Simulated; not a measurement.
The numbers below are computed, except where a source is named.
All-electron atom: Pu XLI in [Kr] 4d10 4f8 (the NIST ground configuration).

Code: a radial shooting solver on a logarithmic mesh with Libxc functionals. Model: scalar-relativistic Kohn-Sham, PBE, spin-unpolarised, spherical densities, point nucleus.

Energy parts (eV):
total: -779905.02
kinetic: 931655.99
electron-nucleus: -1899748.42
Hartree: 199833.39
exchange-correlation: -11645.97

Orbitals (lengths in bohr, moments of r in powers of bohr; r(90%) holds 90 % of the orbital's charge):
orbital  occ.  eigenvalue (eV)  r(90%)
1s          2        -123968.8  0.0245
2s          2        -24622.31  0.0866
2p          6        -20551.81  0.0851
3s          2        -7385.836   0.209
3p          6        -6259.851   0.220
3d         10        -5327.410   0.207
4s          2        -2930.040   0.427
4p          6        -2546.197   0.459
4d         10        -2183.378   0.475
4f          8        -1822.614   0.460

The highest occupied level is 4f at -1822.6 eV. For comparison, the ionisation energy in NIST's Atomic Spectra Database is 1820 eV (theoretical). In exact Kohn-Sham theory the highest level is minus the ionisation energy; the functional's error, spin-orbit coupling or QED terms that a run lacks, the filling of open shells and the uncertainty of a tabulated value can all part the two.

Beside tabulated values, note that spin-unpolarised runs miss the spin-polarisation part of the exchange energy of open shells, and scalar-relativistic runs lack spin-orbit coupling.

Timing: the calculation behind this needed 0.15 s on one thread (processor not recorded).
